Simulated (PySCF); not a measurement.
Members of one series of related molecules.

All values: CAM-B3LYP/def2-SVPD (PySCF) at GFN2-xTB geometries, gas phase, one conformer each. Core orbitals are frozen in the response; Δα² is half the sum of the squared differences of the principal polarisabilities.

Question: Rank by mean static polarisability, lowest first.
A. `C[Si@H]1OCC(=O)O[SiH2]1`
B. `C[Si@H]1OCC(=O)O1`
C. `C[Si@@H]1O[SiH2]CC(=O)O1`
D. `[Si@H]1(O[SiH2]C(=O)O1)C`
E. `O=C[Si@@H]1OCC(=O)O1`

Answer: B (9.62 Å³), E (9.89 Å³), D (11.32 Å³), C (12.94 Å³), A (14.00 Å³).

Question: Rank by HOMO–LUMO gap, highest first.
A. `C1(O[Si@H](C)O[SiH2]1)=O`
B. `O=C[Si@@H]1OCC(=O)O1`
C. `C[Si@H]1OCC(=O)O1`
D. `C[Si@H]1OCCC(=O)O1`
E. `O1[SiH2][Si@@H](C)OCC1=O`
F. `C[Si@@H]1O[SiH2]CC(=O)O1`

Answer: C (10.49 eV), D (10.22 eV), F (10.06 eV), A (9.44 eV), E (8.82 eV), B (7.90 eV).

All values together:

```json
{"SMILES": "C[Si@H]1OCC(=O)O1", "change": "parent", "formula": "C3H6O3Si", "μ (D)": "3.92", "HOMO (eV)": "-9.55", "LUMO (eV)": "0.94", "α (Å³)": "9.62", "Δα (Å³)": "3.17", "electrons": "62", "α per electron (Å³)": "0.155"}
{"SMILES": "C[Si@H]1OCCC(=O)O1", "change": "CH2 inserted into a C-C bond", "formula": "C4H8O3Si", "μ (D)": "3.61", "HOMO (eV)": "-9.45", "LUMO (eV)": "0.77", "α (Å³)": "11.35", "Δα (Å³)": "2.95", "electrons": "70", "α per electron (Å³)": "0.162"}
{"SMILES": "C[Si@@H]1O[SiH2]C(=O)O1", "change": "C replaced by Si", "formula": "C2H6O3Si2", "μ (D)": "3.63", "HOMO (eV)": "-9.09", "LUMO (eV)": "0.36", "α (Å³)": "11.32", "Δα (Å³)": "2.74", "electrons": "70", "α per electron (Å³)": "0.162"}
{"SMILES": "C[Si@@H]1O[SiH2]CC(=O)O1", "change": "SiH2 inserted into a O-C bond", "formula": "C3H8O3Si2", "μ (D)": "3.19", "HOMO (eV)": "-9.48", "LUMO (eV)": "0.58", "α (Å³)": "12.94", "Δα (Å³)": "2.33", "electrons": "78", "α per electron (Å³)": "0.166"}
{"SMILES": "O=C[Si@@H]1OCC(=O)O1", "change": "CH2 replaced by C=O", "formula": "C3H4O4Si", "μ (D)": "2.19", "HOMO (eV)": "-9.25", "LUMO (eV)": "-1.35", "α (Å³)": "9.89", "Δα (Å³)": "4.29", "electrons": "68", "α per electron (Å³)": "0.145"}
{"SMILES": "C[Si@H]1OCC(=O)O[SiH2]1", "change": "SiH2 inserted into a O-Si bond", "formula": "C3H8O3Si2", "μ (D)": "4.75", "HOMO (eV)": "-8.99", "LUMO (eV)": "-0.18", "α (Å³)": "14.00", "Δα (Å³)": "3.75", "electrons": "78", "α per electron (Å³)": "0.179"}
```

Conformers: `[CH3:1][Si@H:2]1[O:3][CH2:4][CH2:5][C:6](=[O:7])[O:8]1` with C1–Si2–O3–C4 136°, Si2–O3–C4–C5 -46°, O3–C4–C5–C6 61°, C4–C5–C6–O7 134°; `[CH3:1][Si@@H:2]1[O:3][SiH2:4][CH2:5][C:6](=[O:7])[O:8]1` with C1–Si2–O3–Si4 -132°, Si2–O3–Si4–C5 -8°, O3–Si4–C5–C6 45°, Si4–C5–C6–O7 114°; `[O:1]=[CH:2][Si@@H:3]1[O:4][CH2:5][C:6](=[O:7])[O:8]1` with O1–C2–Si3–O4 -125°; `[CH3:1][Si@H:2]1[O:3][CH2:4][C:5](=[O:6])[O:7][SiH2:8]1` with C1–Si2–O3–C4 168°, Si2–O3–C4–C5 -63°, O3–C4–C5–O6 -149°, C4–C5–O7–Si8 5°.

Q: Give the shifts from the parent, `C[Si@H]1OCC(=O)O1`.

A: 
```json
{"SMILES": "C[Si@H]1OCCC(=O)O1", "change in μ (D)": "-0.31", "change in HOMO (eV)": "+0.10", "change in LUMO (eV)": "-0.17", "change in mean α (Å³)": "+1.73"}
{"SMILES": "C[Si@@H]1O[SiH2]C(=O)O1", "change in μ (D)": "-0.29", "change in HOMO (eV)": "+0.46", "change in LUMO (eV)": "-0.58", "change in mean α (Å³)": "+1.70"}
{"SMILES": "C[Si@@H]1O[SiH2]CC(=O)O1", "change in μ (D)": "-0.73", "change in HOMO (eV)": "+0.07", "change in LUMO (eV)": "-0.36", "change in mean α (Å³)": "+3.32"}
{"SMILES": "O=C[Si@@H]1OCC(=O)O1", "change in μ (D)": "-1.73", "change in HOMO (eV)": "+0.30", "change in LUMO (eV)": "-2.29", "change in mean α (Å³)": "+0.27"}
{"SMILES": "C[Si@H]1OCC(=O)O[SiH2]1", "change in μ (D)": "+0.83", "change in HOMO (eV)": "+0.56", "change in LUMO (eV)": "-1.12", "change in mean α (Å³)": "+4.38"}
```

Q: How closely does the mean polarisability follow the number of electrons in this set?

A: The correlation coefficient is 0.95; α per electron runs from 0.145 to 0.179 Å³.

Timing: 6 timed runs behind this (TDDFT CAM-B3LYP/def2-SVPD; inputs of 12 to 16 atoms) took 75 s to 2.4 min of wall time each (median 1.8 min), on one thread of Arm Neoverse N1. The hosts were shared with other jobs.
